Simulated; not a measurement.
Basis sets compared for ZnMe(SeMe) (C2H6SeZn). Total charge 0; singlet. Geometry PBE-D4/def2-SVP. The program on 4 threads of Intel Xeon Platinum 8259CL on a shared host; times are rough, and most runs start from earlier orbitals.

```xyz
10

Zn    0.6009   -0.2424   -0.7291
C     0.5790    1.0884   -2.1462
H     0.9621    2.0644   -1.7844
H    -0.4495    1.2431   -2.5317
H     1.2157    0.7660   -2.9958
Se    0.6164   -1.8168    0.9595
C    -0.6981   -0.8895    2.1274
H    -0.3306    0.1046    2.4417
H    -0.8138   -1.5242    3.0258
H    -1.6821   -0.7937    1.6327
```

The 6-31G sets use Cartesian d functions.

Binding counts from free atoms (Zn singlet, C triplet, H doublet, Se triplet) in the same basis, without a counterpoise term.

```tsv
level	functions	energy (Eh)	HOMO (eV)	LUMO (eV)	binding per atom (eV)	wall time
HF/STO-3G	52	-4209.1032	-3.48	5.00	3.27	0.6 s
HF/6-31G	88	-4256.1948	-8.67	1.91	2.42	1.2 s
PBE-D4/def2-SVP	121	-4259.4440	-4.91	-0.83	3.44	1.5 s
PBE-D4/def2-TZVP	194	-4260.0953	-5.19	-1.45	3.40	2.4 s
r2SCAN-D4/def2-TZVP (with forces)	194	-4260.7567	-5.43	-1.18	3.38	5.5 s
PBE0-D4/def2-SVP	121	-4259.5659	-6.07	-0.10	3.40	2.1 s
PBE0-D4/def2-TZVP	194	-4260.2039	-6.28	-0.68	3.37	4.2 s
```

(1) Estimate the rows for PBE-D4/def2-TZVPD, r2SCAN-D4/def2-TZVPD, PBE0-D4/def2-TZVPD.

Answers

(1) 
```json
{"level": "PBE-D4/def2-TZVPD", "functions": "236", "energy (Eh)": "-4260.0969", "HOMO (eV)": "-5.23", "LUMO (eV)": "-1.53", "binding per atom (eV)": "3.41", "wall time": "3.5 s"}
{"level": "r2SCAN-D4/def2-TZVPD", "functions": "236", "energy (Eh)": "-4260.7578", "HOMO (eV)": "-5.45", "LUMO (eV)": "-1.23", "binding per atom (eV)": "3.38", "wall time": "6 s"}
{"level": "PBE0-D4/def2-TZVPD", "functions": "236", "energy (Eh)": "-4260.2052", "HOMO (eV)": "-6.31", "LUMO (eV)": "-0.79", "binding per atom (eV)": "3.37", "wall time": "4.6 s"}
```
